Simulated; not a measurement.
`C=NC(=N)[TeH]` + H₂ → `C=NC=N` + H₂Te at 500 K and 1 bar (hydrogenolysis of a C–Te bond).

Calculated with an electronic-structure code (gas phase, PBE0-D4/def2-TZVP geometries, no zero-point term in ΔE). CCSD(T)/CBS is the MP2 limit (def2-TZVPP, def2-QZVPP) plus CCSD(T) − MP2 in def2-TZVPP, frozen cores. This one scheme is used for every species. Elements past krypton have def2 core potentials. For Te outer-core shells are correlated without core-valence functions, which leaves a few kJ/mol of doubt a bond. Each species was taken in one conformer, which may not be the lowest.

| species | CCSD(T)/CBS energy (Eh) | H − E (kJ/mol) | S (J/(mol·K)) |
| --- | --- | --- | --- |
| `C=NC(=N)[TeH]` | -455.57802 | 195.8 | 404.5 |
| H₂ | -1.17544 | 41.0 | 145.5 |
| `C=NC=N` | -187.86113 | 193.9 | 318.8 |
| H₂Te | -268.91024 | 48.9 | 247.6 |

H − E and S are ideal-gas, rigid-rotor, harmonic terms from PBE0-D4/def2-TZVP, for one conformer and one mirror image of each species. For small species the MP2-based limit differs from directly extrapolated CCSD(T) by up to some mEh (0.8 for H₂); such offsets cancel only in part. 1 Eh = 2625.50 kJ/mol, R = 8.31446 J/(mol·K).

Question: By hand: ΔE, ΔH, ΔS and ΔG.

Answer: ΔE = (-187.86113) + (-268.91024) − (-455.57802) − (-1.17544) = -0.01791 Eh = -47.0 kJ/mol. Δ(H − E) = 193.9 + 48.9 − 195.8 − 41.0 = 6.0, so ΔH = -41.0 kJ/mol. ΔS = 318.8 + 247.6 − 404.5 − 145.5 = 16.4 J/(mol·K). ΔG = -41.0 − 500 × (16.4)/1000 = -49.2 kJ/mol.

Question: By hand: the equilibrium constant, and the temperature at which ΔG would vanish if ΔH and ΔS stayed fixed.

Answer: log₁₀ K = −ΔG/(RT ln 10) = 5.1. ΔH and −TΔS have one sign here, so there is no such temperature.

ΔH outweighs TΔS. A doubt of 5 kJ/mol in ΔE shifts log₁₀ K by 0.5 here. Other conformers and mirror images would add mixing entropy, several J/(mol·K) or more a flexible species. Modes under 60 cm⁻¹, often nearly free rotors, make the harmonic entropy too high. These are equilibria of isolated gas molecules and say nothing of rates. Largest T1 diagnostic: 0.014 (customary marks: 0.02 for closed shells, 0.045 for open ones).

Wall-clock times of runs on species here (2 to 9 atoms): PBE0-D4/def2-TZVPP single point (4 runs), 0.05 to 2.5 s each on 2 to 4 threads; CCSD(T)/def2-QZVPP single point (2 runs), 0.15 to 3 s each on 2 threads; PBE0-D4/def2-TZVP relaxation (4 runs), 0.15 s to 1.8 min each on 2 to 4 threads; CCSD(T)/def2-TZVPP single point (4 runs), 0.1 s to 2.4 min each on 2 to 4 threads; MP2/def2-QZVPP single point (2 runs), 17 to 18 s each on 2 to 4 threads; PBE0-D4/def2-TZVP vibrational analysis (4 runs), 0.15 s to 1.8 min each on 2 to 4 threads. The processor was Arm Neoverse V2 (where recorded). Some hosts were shared, and the program was a development build.
